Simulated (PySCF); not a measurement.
Al(Cl)2(OEt) (C2H5AlCl2O), SMILES CC[O][Al]([Cl])[Cl]. Heavy atoms are numbered as in [Al:1]([Cl:2])([Cl:3])[O:4][CH2:5][CH3:6]. Hydrogens are named by the atom that carries them.

Coordinates come from a PBE0-D3(BJ)/def2-SVP optimisation. Other conformers were not sampled.

These are PBE/def2-TZVP (PySCF) values and carry that method's errors.

ESP charges are fitted to the potential on shells at 1.4 to 2.0 van der Waals radii. Atomic charges (e), one atom of each kind:

```csv
atom,ESP fit,meta-Löwdin,IAO
Al1,0.70,0.95,1.06
Cl2,-0.24,-0.31,-0.34
O4,-0.48,-0.59,-0.63
C5 (CH2),0.29,0.02,-0.04
C6 (CH3),-0.37,-0.35,-0.44
H on C5,0.01,0.10,0.13
H on C6,0.10,0.12,0.15
```
